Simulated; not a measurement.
Reactions of C2H10OSi2 (`C[SiH](C)O[SiH3]`).

Isolated molecules relaxed with PBE0-D4/def2-TZVP; ΔE leaves out vibrations. CCSD(T)/CBS is the MP2 limit (def2-TZVPP, def2-QZVPP) plus CCSD(T) − MP2 in def2-TZVPP, frozen cores. This one scheme is used for every species. For Ge outer-core shells are correlated without core-valence functions, which leaves a few kJ/mol of doubt a bond. Scalar relativity is left out up to krypton. Each species was taken in one conformer, which may not be the lowest.

(1) Order these by ΔE at CCSD(T)/CBS, lowest first. (An estimate is asked.)
A. `C[SiH](C)O[SiH3]` + `[AlH2][Cl]` → `C[SiH](C)[AlH][Cl]` + silanol
B. `C[SiH](C)O[SiH3]` + `N=C(O)Cl` → `COC(=N)Cl` + `C[SiH2]O[SiH3]`
C. `C[SiH](C)O[SiH3]` + `Cl[SiH2][NH][GeH3]` → `C[SiH](C)[N]([GeH3])[SiH2]Cl` + silanol
D. `C[SiH](C)O[SiH3]` + dimethylamine → `CN(C)[SiH](C)C` + silanol
E. `C[SiH](C)O[SiH3]` + `O[SiH](F)[NH][GeH3]` → `C[N]([GeH3])[SiH](O)F` + `C[SiH2]O[SiH3]`

Largest T1 diagnostic: 0.013, for `N=C(O)Cl`.

Answers

(1) C (+46.6 kJ/mol), D (+68.8 kJ/mol), E (+88.7 kJ/mol), B (+110.2 kJ/mol), A (+121.6 kJ/mol).

Wall times of runs on species here: PBE0-D4/def2-TZVP vibrational analysis (8 runs), 2.9 s to 6.1 min each. They ran on 2 to 4 threads of AMD EPYC 7R13 or Arm Neoverse V1 (where recorded), plus one NVIDIA H100 GPU for one of the runs. Some shared hosts and GPUs; development build.
